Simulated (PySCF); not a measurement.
## Radial density of Md⁺ (mendelevium, charge +1)

r2SCAN, [Rn] 5f13 6d1, one real determinant (an excited configuration). Computed with PySCF 2.14 in cc-pVDZ-X2C (9s8p6d4f1g, 100 functions), with scalar relativity by spin-free X2C-1e.

| r (bohr) | 4πr²ρ (e/bohr) | 4πr²(ρα − ρβ) |
| --- | --- | --- |
| 0.0111 | 138.3 | -0.0002 |
| 0.0187 | 140.0 | -0.0003 |
| 0.0314 | 200.0 | 0.0014 |
| 0.0529 | 172.2 | 0.0114 |
| 0.0889 | 189.0 | 0.0525 |
| 0.150 | 147.2 | 0.2260 |
| 0.252 | 150.3 | 0.2450 |
| 0.423 | 61.82 | 0.0883 |
| 0.712 | 47.46 | 1.0765 |
| 1.20 | 18.98 | 0.7469 |
| 2.01 | 4.635 | 0.4600 |
| 3.39 | 0.4502 | 0.2503 |
| 5.70 | 0.05021 | 0.0491 |
| 9.58 | 0.0005133 | 0.0005 |

Densities and radii are taken from the X2C orbitals without a picture-change correction, which distorts them close to the nucleus.

⟨L²⟩ = 18.00 against 30 for a pure H term, so this real determinant mixes terms. Spin-orbit coupling, absent here, splits the open shell strongly.
